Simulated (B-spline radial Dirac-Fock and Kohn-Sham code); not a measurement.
## Electron momentum distribution of Mt⁸³⁺: Compton profiles

System: Mt⁸³⁺, configuration [Ar] 3d8 (predicted ground configuration).

Input of the calculation (task.json; shells as n, l, electrons):

```json
{"items": [{
  "Z": 109,
  "q": 83,
  "cfg": [[1, 0, 2], [2, 0, 2], [2, 1, 6], [3, 0, 2], [3, 1, 6], [3, 2, 8]],
  "A": 277,
  "rrms": 6.0196,
  "do": ["scatter"],
  "s": [0.0, 0.04, 0.05, 0.07, 0.09, 0.11, 0.13, 0.17, 0.21, 0.26, 0.33, 0.41, 0.51, 0.64, 0.8, 0.99, 1.24, 1.55, 1.94, 2.42, 3.03, 3.78, 4.73],
  "pz": [0, 0.1, 0.14, 0.2, 0.29, 0.41, 0.59, 0.83, 1.2, 1.7, 2.4, 3.4, 4.9, 6.9, 9.9, 14.0, 20.0, 29.0, 41.0, 58.0, 82.0],
  "hv_scatter": [1000, 2000, 5000, 10000, 30000, 100000, 500000, 1000000]
}]}
```

Launch: `python xray_run.py task.json out`

Level of theory: the impulse approximation on Dirac-Fock orbitals of the configuration average with a finite nucleus; a radial B-spline solver. pz is in atomic units of momentum; subshell profiles are per electron, for a selection of subshells; open shells are spread over both j values by their weights.

```
 pz  J total  J 2p1/2   J 2p3/2   J 3p1/2   J 3d5/2
  0   0.5241  0.00936    0.0124    0.0249    0.0194
1.2   0.5229  0.00936    0.0124    0.0249    0.0194
1.7   0.5216  0.00936    0.0124    0.0249    0.0194
2.4   0.5191  0.00936    0.0124    0.0249    0.0194
3.4   0.5140  0.00936    0.0124    0.0248    0.0194
4.9   0.5030  0.00936    0.0124    0.0246    0.0194
6.9   0.4817  0.00935    0.0124    0.0240    0.0194
9.9   0.4369  0.00932    0.0123    0.0220    0.0190
 14   0.3595  0.00920    0.0119    0.0172    0.0176
 20   0.2477  0.00880    0.0109   0.00897    0.0131
 29   0.1369  0.00766   0.00845   0.00226   0.00605
 41  0.06767  0.00560   0.00498  0.000907   0.00161
 58  0.02930  0.00309   0.00196  0.000797  0.000239
 82  0.01208  0.00124  0.000501  0.000389  2.25e-05
```

J(0) = 0.5241. The 3p3/2 subshell gives the largest part, 22 %.

Mean momentum ⟨p⟩ by subshell (a.u.): 1s1/2 163, 2s1/2 57.7, 2p1/2 73.6, 2p3/2 50.9, 3s1/2 28.1, 3p1/2 33.2, 3p3/2 26.8, 3d3/2 31.8, 3d5/2 30.2.
